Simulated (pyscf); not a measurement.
Cl–GeH₂–GeH(Cl)–Cl → Cl–GeH(Cl)–Cl + germylene (GeH₂) [singlet], a 1,1-elimination (singlet surface; Cl–Ge, Ge–Ge broken, Cl–Ge formed). Optimised with ωB97X-D3(BJ)/def2-SVP in PySCF. Energies in kJ/mol from the reactant's lowest minimum found.

Small-basis levels: PySCF, no dispersion term, spherical d functions. 

Question: In single points BP86/6-31G*+LANL2DZ puts the saddle at 177.2 kJ/mol and the reaction energy at +190.2 kJ/mol. Do these agree with ωB97M-D3(BJ)/def2-TZVP to within a few kcal/mol?

Answer: ωB97M-D3(BJ)/def2-TZVP gives ΔE‡ = 178.9 kJ/mol and ΔE = +184.3 kJ/mol. BP86/6-31G*+LANL2DZ lies 1.7 kJ/mol under it in the barrier and 5.9 kJ/mol over it in the reaction energy, so on this step the two agree to within 12.6 kJ/mol. That doesn't show that either reaction energy is right: ωB97X-D3(BJ)/def2-TZVP puts it well above both. On the product side the descent ends in a bound adduct, 47.1 kJ/mol under the separated species and 11.8 kJ/mol under the saddle at ωB97X-D3(BJ)/def2-TZVP. At ωB97M-D3(BJ) the saddle lies under the separated products, which points to a path from their complex (located at ωB97X-D3(BJ) alone), and parting the products costs more than the saddle. At ωB97X-D3(BJ)/def2-TZVP the barrier from the zero used here is 188.0 kJ/mol. One saddle was located; it need not be the lowest between these sides. In the def2 sets elements up to Kr have no core potential.
